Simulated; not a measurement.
Results of a calculation; reference values are marked as such.
Species: the iridium ion Ir3+. Configuration: [Xe] 4f14 5d6. Code: a radial shooting solver on a logarithmic mesh with Libxc functionals. Model: Dirac Kohn-Sham, XLYP, spin-unpolarised, spherical densities, finite nucleus; open shells fill j = l - 1/2 first; Fermi nuclear charge, rms radius 5.4032 fm.

Normalised radial functions P(r) = r R(r) (large component), r in bohr:

| r | 5s1/2 | 4f5/2 | 6p1/2 |
|---|---|---|---|
| 0.000759 | 0.0612 | 0.0000 | 0.0022 |
| 0.001029 | 0.0769 | 0.0000 | 0.0030 |
| 0.001383 | 0.0952 | 0.0000 | 0.0041 |
| 0.001874 | 0.1170 | 0.0000 | 0.0057 |
| 0.00254 | 0.1414 | 0.0000 | 0.0081 |
| 0.003443 | 0.1667 | 0.0000 | 0.0116 |
| 0.004629 | 0.1891 | 0.0000 | 0.0166 |
| 0.006273 | 0.2043 | 0.0000 | 0.0241 |
| 0.008502 | 0.2030 | 0.0001 | 0.0348 |
| 0.01152 | 0.1733 | 0.0002 | 0.0495 |
| 0.01549 | 0.1059 | 0.0006 | 0.0675 |
| 0.02099 | -0.0084 | 0.0018 | 0.0874 |
| 0.02845 | -0.1548 | 0.0051 | 0.1027 |
| 0.03856 | -0.2849 | 0.0139 | 0.1012 |
| 0.05184 | -0.3137 | 0.0354 | 0.0689 |
| 0.07026 | -0.1597 | 0.0864 | -0.0040 |
| 0.09523 | 0.1638 | 0.1942 | -0.0973 |
| 0.1291 | 0.4389 | 0.3927 | -0.1482 |
| 0.1735 | 0.3431 | 0.6877 | -0.0857 |
| 0.2352 | -0.1903 | 1.0483 | 0.0860 |
| 0.3187 | -0.6520 | 1.3343 | 0.2132 |
| 0.4319 | -0.3883 | 1.3877 | 0.1167 |
| 0.5807 | 0.4678 | 1.1754 | -0.1553 |
| 0.787 | 1.1459 | 0.7983 | -0.3467 |
| 1.067 | 1.0924 | 0.4266 | -0.2154 |
| 1.446 | 0.5951 | 0.1723 | 0.1891 |
| 1.944 | 0.1968 | 0.0513 | 0.5734 |
| 2.634 | 0.0343 | 0.0096 | 0.6957 |
| 3.57 | 0.0028 | 0.0010 | 0.5074 |
| 4.838 | 0.0001 | 0.0000 | 0.2094 |
| 6.505 | 0.0000 | 0.0000 | 0.0463 |
| 8.815 | 0.0000 | 0.0000 | 0.0043 |

5s1/2: eigenvalue -128.82 eV, 4 radial nodes at r = 0.0206, 0.0826, 0.214, 0.499 bohr, <r> = 0.976 bohr, 90 % of the charge inside 1.40 bohr. 4f5/2: eigenvalue -94.971 eV, 0 radial nodes, <r> = 0.531 bohr, 90 % of the charge inside 0.862 bohr. 6p1/2 (empty): eigenvalue -24.275 eV, 4 radial nodes at r = 0.0693, 0.204, 0.495, 1.27 bohr, <r> = 2.80 bohr, 90 % of the charge inside 4.00 bohr.

The run behind this took 0.24 s of wall time on one thread (processor not recorded).
